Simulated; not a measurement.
`CN([SiH2]Cl)[SiH2]Cl` + `O[SiH](Cl)Cl` → `Cl[SiH2]O[SiH](Cl)Cl` + `CN[SiH2]Cl`  (ligand exchange at the Si–N bond)

Calculated with an electronic-structure code (gas phase, PBE0-D4/def2-TZVP geometries, no zero-point term in ΔE). CCSD(T)/CBS is the MP2 limit (def2-TZVPP, def2-QZVPP) plus CCSD(T) − MP2 in def2-TZVPP, frozen cores. This one scheme is used for every species. DFT in def2-TZVPP. Each species was taken in one conformer, which may not be the lowest.

`CN([SiH2]Cl)[SiH2]Cl`:

Z-matrix (Å, degrees):
```
C
N 1 1.467
H 1 1.093 2 110.5
H 1 1.094 2 111.7 3 -120.2
H 1 1.093 2 110.7 3 118.6
Si 2 1.713 1 118.1 3 23.8
Si 2 1.716 1 117.6 3 -160.8
Cl 6 2.063 2 112.0 1 72.3
H 6 1.477 2 108.9 1 -168.8
H 6 1.480 2 109.6 1 -44.4
Cl 7 2.060 2 110.6 1 68.6
H 7 1.477 2 108.6 1 -172.3
H 7 1.480 2 111.0 1 -47.9
```

`O[SiH](Cl)Cl`:

Cartesian coordinates in Å:
```
O 0.554 -0.262 1.192
Si 0.119 -0.037 -0.353
Cl -0.309 1.924 -0.723
Cl -1.546 -1.124 -0.817
H -0.061 -0.034 1.892
H 1.243 -0.468 -1.191
```

`Cl[SiH2]O[SiH](Cl)Cl`:

Z-matrix (Å, degrees):
```
Si
O 1 1.634
Cl 1 2.044 2 109.6
H 1 1.477 2 110.3 3 118.7
H 1 1.474 2 107.6 3 -117.7
Si 2 1.615 1 146.6 3 -75.7
Cl 6 2.037 2 109.9 1 18.6
Cl 6 2.034 2 109.1 1 -100.8
H 6 1.468 2 110.0 1 139.4
```

`CN[SiH2]Cl`:

```xyz
10

C     1.335    0.216    0.404
N     0.156    0.549   -0.371
Si   -1.230   -0.427   -0.447
Cl   -2.321   -0.527    1.315
H     1.290    0.583    1.436
H     2.236    0.619   -0.067
H     1.448   -0.870    0.446
H     0.041    1.538   -0.527
H    -2.136    0.141   -1.469
H    -0.819   -1.821   -0.722
```

```
             level  ΔE (kcal/mol)
           PBE0-D4          -10.9
           ωB97X-V          -11.9
            B2PLYP          -12.8
     HF/def2-TZVPP          -16.5
    MP2/def2-TZVPP          -10.8
CCSD(T)/def2-TZVPP          -11.4
     HF/def2-QZVPP          -16.9
      HF/CBS(def2)          -16.9
```

Task: What does CCSD(T)/CBS give? (An estimate is asked.)

Result: Computed: -11.6 kcal/mol. The listed levels differ from it by 0.7, -0.3, -1.2, -4.9, 0.8, 0.2, -5.3, -5.3 kcal/mol.

Largest T1 diagnostic among the species: 0.010.

The D4 term adds +1.1 kcal/mol with B3LYP and +0.6 kcal/mol with PBE0; it sums over pairs of atoms, weighted by their polarisabilities, and B3LYP, whose exchange is more repulsive, gets the larger term. In def2-TZVPP, CCSD(T) changes the Hartree–Fock value by +5.1 kcal/mol (the triples alone add +0.9 kcal/mol) and MP2 changes it by +5.7 kcal/mol.

B3LYP here is the variant with VWN-RPA as its local correlation; programs differ in this.

CCSD(T)/CBS has its own doubt, a few kJ/mol and more with outer-core shells, so smaller differences from it don't rank the levels.

Wall-clock times of runs on species here (6 to 13 atoms): PBE0-D4/def2-TZVPP single point (4 runs), 2.9 to 8.5 s each on 2 threads, plus one NVIDIA H100 GPU for 2 of the runs; MP2/def2-QZVPP single point (3 runs), 4 to 24 s each on 2 threads, plus one NVIDIA H100 GPU for 2 of the runs; wB97X-V/def2-TZVPP single point (4 runs), 3.9 to 11 s each on 2 threads, plus one NVIDIA H100 GPU for 2 of the runs; PBE0-D4/def2-TZVP relaxation (4 runs), 23 to 63 s each on 2 threads, plus one NVIDIA H100 GPU for 2 of the runs; CCSD(T)/def2-QZVPP single point, 1.9 min on one NVIDIA H100 GPU, with 2 threads; PBE0-D4/def2-TZVP vibrational analysis, 2.5 min on 2 threads. The processor was AMD EPYC 7R13 (where recorded). Some hosts and some GPUs were shared, so the times are rough. The program was a development build.
